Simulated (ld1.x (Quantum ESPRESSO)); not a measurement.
**How hard is this molybdenum TM potential?**

ld1.x (Quantum ESPRESSO) 7.5 input, shortened:

```
&input
   title='Mo', zed=42., rel=2, dft='PBESOL', iswitch=3,
   config='[Kr] 4d4 5s2 5p0', rel_dist='average'
 /
 &inputp
   pseudotype=2, tm=.true., lloc=2,
   nlcc=.true.
 /
3
4S  1  0   2.00   0.00  1.30  1.30  0.0
4P  2  1   6.00   0.00  1.70  1.70  0.0
4D  3  2   4.00   0.00  1.90  1.90  0.0
 &test
   configts(1)='4s2 4p6 4d4 5s2 5p0'
 /
```

Open shells are filled in proportion to 2j + 1 (rel_dist='average').

Occupied shells without a wave of their own: 5s. They enter only through the test configuration that unscreens the potential, and ld1.x also counts them in the model core charge.

The pseudo-atom Hamiltonian at the reference potential is diagonalised in spherical Bessel functions j_l(qr) that vanish at 20 bohr, with q² up to the cutoff. All-electron valence levels (Ry): 4s -4.9251, 5s -0.3611, 4p1/2 -3.1433, 5p1/2 -0.1105, 4p3/2 -2.9574, 5p3/2 -0.1011, 4d3/2 -0.4263, 4d5/2 -0.4096.

Task: How do the lowest levels (Ry) of each channel move with the cutoff, and are there ghosts?

Result:

```tsv
cutoff (Ry)	s #1	s #2	p1/2 #1	p1/2 #2	p1/2 #3	p3/2 #1	p3/2 #2	p3/2 #3	d3/2 #1	d5/2 #1	d5/2 #2	f #1	Σ f·Δε (mRy)
8	-4.4011	-0.3127	-2.4149	-0.0639	0.0567	-2.3351	-0.0612	0.0575	-0.0427	-0.0427	0.0686	0.1075	6557.0
18	-4.6287	-0.3269	-3.1161	-0.1064	0.0465	-2.9387	-0.0984	0.0480	-0.3068	-0.3068	0.0577	0.1075	1199.8
40	-4.9001	-0.3537	-3.1413	-0.1095	0.0459	-2.9552	-0.1004	0.0476	-0.4119	-0.4119	0.0561	0.1075	66.9
60	-4.9070	-0.3544	-3.1425	-0.1095	0.0459	-2.9564	-0.1005	0.0476	-0.4127	-0.4127	0.0561	0.1075	41.0
110	-4.9238	-0.3567	-3.1425	-0.1095	0.0459	-2.9565	-0.1005	0.0476	-0.4128	-0.4128	0.0561	0.1075	2.4
180	-4.9248	-0.3568	-3.1425	-0.1095	0.0459	-2.9565	-0.1005	0.0476	-0.4128	-0.4128	0.0561	0.1075	0.1
400	-4.9248	-0.3568	-3.1425	-0.1095	0.0459	-2.9565	-0.1005	0.0476	-0.4128	-0.4128	0.0561	0.1075	0.0
```

Result: no extra level below or beside the all-electron valence levels (s, p1/2, p3/2, d3/2, d5/2, f tested); 10 mRy is reached at 90 Ry and 1 mRy at 140 Ry.

ld1.x takes every shell without a wave as core, so the model core holds the 5s electrons as well and exchange and correlation see them twice. This cancels in the reference configuration, but the file is broken for other ones, and its errors say nothing about a proper core correction. Its largest configuration-test error is -637 meV.

The calculation behind this took 2 s of wall time on one thread (processor not recorded).
